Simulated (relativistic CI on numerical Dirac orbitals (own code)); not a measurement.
**Slater and spin-orbit integrals, Bh LII**

These numbers are calculated, not measured: Dirac-Coulomb-Breit CI, separate exchange-only KLI orbitals for each configuration, model QED, unscaled Slater integrals (own radial code, finite nucleus).

Slater integrals F^k, G^k are unscaled and averaged over j, outside the closed core [Ar] 3d10; ζ comes from projecting the Hamiltonian with its Breit term on Σ l·s of the shell.

- 4s2 4p6 4d10 4f10: F^2(4f,4f) = 420960, F^4(4f,4f) = 275670, F^6(4f,4f) = 202020, ζ(4f) = 70971 cm⁻¹; <r>(4f) = 0.2518, <r^2>(4f) = 0.07217 (bohr units).
- 4s2 4p6 4d9 4f11: ζ(4d) = 338330, F^2(4f,4f) = 420420, F^4(4f,4f) = 275290, F^6(4f,4f) = 201730, F^2(4d,4f) = 371680, F^4(4d,4f) = 241050, G^1(4d,4f) = 376330, G^3(4d,4f) = 260420, G^5(4d,4f) = 191580, ζ(4f) = 70575 cm⁻¹; <r>(4d) = 0.2702, <r^2>(4d) = 0.0837, <r>(4f) = 0.2521, <r^2>(4f) = 0.07233 (bohr units).
- 4s2 4p6 4d8 4f12: F^2(4d,4d) = 368850, F^4(4d,4d) = 250400, ζ(4d) = 338130, F^2(4f,4f) = 419890, F^4(4f,4f) = 274910, F^6(4f,4f) = 201450, F^2(4d,4f) = 371480, F^4(4d,4f) = 240940, G^1(4d,4f) = 376480, G^3(4d,4f) = 260430, G^5(4d,4f) = 191560, ζ(4f) = 70181 cm⁻¹; <r>(4d) = 0.2703, <r^2>(4d) = 0.08379, <r>(4f) = 0.2523, <r^2>(4f) = 0.07249 (bohr units).

Q: Give the Racah parameters of the d shell in 4s2 4p6 4d8 4f12.

A: B = F²/49 − 5F⁴/441 = 4688 cm⁻¹ and C = 35F⁴/441 = 19873 cm⁻¹.

Averages of the first 10 configurations, taken without configuration mixing, which lowers the lowest level and can move excited configurations by several eV; other configurations of the list can lie among them:

```json
{"Configuration": "4s2 4p6 4d10 4f10", "Parity": "even", "States": "1001", "Average energy above the lowest level (eV)": "69.1"}
{"Configuration": "4s2 4p6 4d9 4f11", "Parity": "odd", "States": "3640", "Average energy above the lowest level (eV)": "565.6"}
{"Configuration": "4s2 4p6 4d8 4f12", "Parity": "even", "States": "4095", "Average energy above the lowest level (eV)": "1066.2"}
{"Configuration": "4s2 4p6 4d10 4f9 5s", "Parity": "odd", "States": "4004", "Average energy above the lowest level (eV)": "530.3"}
{"Configuration": "4s2 4p5 4d10 4f11", "Parity": "even", "States": "2184", "Average energy above the lowest level (eV)": "1176.4"}
{"Configuration": "4s2 4p6 4d10 4f8 5s2", "Parity": "even", "States": "3003", "Average energy above the lowest level (eV)": "1008.9"}
{"Configuration": "4s2 4p4 4d10 4f12", "Parity": "even", "States": "1365", "Average energy above the lowest level (eV)": "2284.9"}
{"Configuration": "4s 4p6 4d10 4f11", "Parity": "odd", "States": "728", "Average energy above the lowest level (eV)": "1803.5"}
{"Configuration": "4s2 4p5 4d9 4f12", "Parity": "odd", "States": "5460", "Average energy above the lowest level (eV)": "1673.1"}
{"Configuration": "4p6 4d10 4f12", "Parity": "even", "States": "91", "Average energy above the lowest level (eV)": "3542.5"}
```

Run time: the run behind this took 1.2 s of wall time on one thread (processor not recorded).
